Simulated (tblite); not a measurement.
Parent: `[SH:1][SiH2:2][NH:3][CH:4]1[CH2:5][CH2:6]1` with H–S1–Si2–N3 -56°, S1–Si2–N3–C4 175°, Si2–N3–C4–C5 -70°, C3H9NSSi.

The geometries are computed with GFN2-xTB (gas phase). One conformer each, not checked by frequencies here.

```tsv
coordinate of the parent	value
S1–Si2	2.150 Å
Si2–N3	1.712 Å
N3–C4	1.427 Å
C4–C5	1.497 Å
C5–C6	1.499 Å
C4–C6	1.499 Å
S1–Si2–N3	105.4°
Si2–N3–C4	123.2°
N3–C4–C5	118.2°
N3–C4–C6	118.5°
C5–C4–C6	60.1°
C4–C5–C6	60.0°
C4–C6–C5	59.9°
```

Task: How does the shared frame change in `[CH3:1][CH2:2][C:3]1([NH:4][SiH2:5][SH:6])[CH2:7][CH2:8]1` with C1–C2–C3–N4 65°, C2–C3–N4–Si5 -136°, C3–N4–Si5–S6 177°, N4–Si5–S6–H 75°, C5H13NSSi? Atoms pair as S1 = S6, Si2 = Si5, N3 = N4, C4 = C3, C5 = C7, C6 = C8 (parent first).

Result: 
```tsv
parent	relative	value in the relative	change
S1–Si2	S6–Si5	2.153 Å	+0.003
Si2–N3	Si5–N4	1.704 Å	-0.008
N3–C4	N4–C3	1.428 Å	+0.001
C4–C5	C3–C7	1.495 Å	-0.002
C5–C6	C7–C8	1.503 Å	+0.004
C4–C6	C3–C8	1.506 Å	+0.007
S1–Si2–N3	S6–Si5–N4	105.4°	0.0
Si2–N3–C4	Si5–N4–C3	127.3°	+4.1
N3–C4–C5	N4–C3–C7	118.5°	+0.3
N3–C4–C6	N4–C3–C8	118.2°	-0.3
C5–C4–C6	C7–C3–C8	60.1°	0.0
C4–C5–C6	C3–C7–C8	60.3°	+0.3
C4–C6–C5	C3–C8–C7	59.6°	-0.3
```

Of the parent's bonds, Si2–N3 and C4–C6 change most and about equally (-0.008 to +0.007 Å). Bonds of the relative outside the shared frame: C1–C2 1.526, C2–C3 1.518 Å. Point group C1 → C1.

Of two timed runs behind this (GFN2-xTB geometry optimisation; inputs of 15 to 21 atoms), the shorter took 0.92 s of wall time and the longer 2.8 s, on one thread of Arm Neoverse N1. The hosts were shared, so the times are rough.
